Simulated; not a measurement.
Consider the redistribution: `[BH2][SnH2][BH]F` + `C[SiH](N)O` → `C[SiH](N)BF` + `[BH2][SnH2][OH]`.

Program: an electronic-structure code. Geometries: PBE0-D4/def2-TZVP. ΔE: electronic, gas phase. CBS: MP2 limit from def2 TZ/QZ plus the TZ coupled-cluster correction, frozen cores. DFT in def2-TZVPP. B3LYP here is the variant with VWN-RPA as its local correlation; programs differ in this. Elements past krypton have def2 core potentials. For Sn outer-core shells are correlated without core-valence functions, which leaves a few kJ/mol of doubt a bond. One conformer a species, not always the lowest.

| level | ΔE (kJ/mol) |
| --- | --- |
| PBE-D4 | 111.3 |
| PBE0-D4 | 116.9 |
| B3LYP-D4 | 115.5 |
| ωB97M-V | 121.4 |
| PBE | 111.2 |
| PBE0 | 117.0 |
| B3LYP | 115.2 |
| MP2/CBS(def2) | 123.2 |

Problem. What does CCSD(T)/CBS give? (Estimate.)

Solution. The calculation gave: +118.2 kJ/mol. The listed levels differ from it by -6.9, -1.3, -2.7, 3.2, -7.0, -1.2, -3.0, 5.0 kJ/mol.

Largest T1 diagnostic among the species: 0.015.

From PBE to PBE0 (25 % exact exchange), in def2-TZVPP and without D4, ΔE moves by +5.7 kJ/mol.

CCSD(T)/CBS has its own doubt, a few kJ/mol and more with outer-core shells, so smaller differences from it don't rank the levels.

Wall times of runs on species here (8 to 12 atoms): PBE-D4/def2-TZVPP single point (4 runs), 2 to 3.1 s each; CCSD(T)/def2-TZVPP single point (4 runs), 57 s to 2.8 min each. They ran on 2 to 4 threads of Arm Neoverse V1 or Arm Neoverse V2 (where recorded). Some hosts were shared, so the times are rough. The program was a development build.
